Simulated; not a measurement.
Np17+, 76 electrons, occupied as [Xe] 4f14 5d8 (the NIST ground configuration). Calculated with a radial shooting solver on a logarithmic mesh with Libxc functionals: scalar-relativistic Kohn-Sham, LDA (Slater exchange, VWN5 correlation), spin-unpolarised, spherical densities, finite nucleus; Fermi nuclear charge, rms radius 5.7436 fm.

Normalised radial functions P(r) = r R(r), r in bohr:

r	4d	5s
0.001802	0.0003	0.2209
0.002365	0.0006	0.2515
0.003079	0.0012	0.2784
0.004042	0.0024	0.2984
0.005263	0.0048	0.3034
0.006908	0.0098	0.2843
0.008995	0.0193	0.2316
0.01181	0.0381	0.1324
0.01537	0.0723	-0.0103
0.02018	0.1357	-0.1913
0.02649	0.2444	-0.3648
0.03449	0.4100	-0.4539
0.04527	0.6481	-0.3745
0.05895	0.9146	-0.0858
0.07737	1.1249	0.3437
0.1007	1.0951	0.6305
0.1322	0.6387	0.4657
0.1722	-0.2331	-0.1804
0.226	-1.2587	-0.8344
0.2967	-1.8674	-0.7235
0.3863	-1.7489	0.2334
0.5071	-1.1117	1.2784
0.6603	-0.4829	1.5045
0.8667	-0.1274	0.9661
1.128	-0.0199	0.3667
1.481	-0.0014	0.0720
1.929	0.0000	0.0070
2.532	0.0000	0.0002

4d: eigenvalue -1081.2 eV, 1 radial node at r = 0.162 bohr, <r> = 0.351 bohr, 90 % of the charge inside 0.519 bohr. 5s: eigenvalue -634.52 eV, 4 radial nodes at r = 0.0151, 0.0624, 0.162, 0.366 bohr, <r> = 0.641 bohr, 90 % of the charge inside 0.900 bohr.

Time and hardware: the run behind this took 0.15 s of wall time on one thread (processor not recorded).
